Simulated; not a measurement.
Co IV, configuration [Ar] 3d5.5 4p0.5 (fractional occupations, a model configuration).

Method: Dirac Kohn-Sham, BLYP, spin-unpolarised, spherical densities, finite nucleus; open shells fill j = l - 1/2 first; Fermi nuclear charge, rms radius 3.7875 fm; computed with a radial shooting solver on a logarithmic mesh with Libxc functionals.

Energy parts (eV):
total: -37847.276
kinetic: 38421.221
electron-nucleus: -89714.961
Hartree: 15036.458
exchange-correlation: -1589.995

Orbitals (lengths in bohr, moments of r in powers of bohr):
orbital  occ.  eigenvalue (eV)     <r^2>  small-component weight
1s1/2       2        -7637.943  0.004246                9.45e-03
2s1/2       2        -943.7379   0.07702                1.75e-03
2p1/2       2        -824.7888   0.06108                1.74e-03
2p3/2       4        -809.9564   0.06268                1.71e-03
3s1/2       2        -145.2058    0.6741                3.93e-04
3p1/2       2        -109.4892    0.7398                3.54e-04
3p3/2       4        -107.5605    0.7564                3.48e-04
3d3/2       4         -49.5336     1.049                2.50e-04
3d5/2     1.5         -49.3022     1.057                2.48e-04
4s1/2       0         -34.3483     5.230                6.89e-05
4p1/2     0.5         -26.6861     6.815                5.51e-05
4p3/2       0         -26.4701     6.920                5.45e-05
4d3/2       0         -16.0708     12.84                3.55e-05
4d5/2       0         -16.0476     12.88                3.54e-05

The highest occupied level is 4p1/2 at -26.686 eV. The configuration is held as typed, so some empty levels lie below it. Summed over all electrons, <r^2> = 15.58 bohr^2, which gives a Langevin (diamagnetic) susceptibility term of -12.3 x 10^-6 cm^3/mol. The electron density at the nucleus is 1.723e+04 e/bohr^3.

The calculation behind this took 0.13 s (wall time) on one thread (processor not recorded).
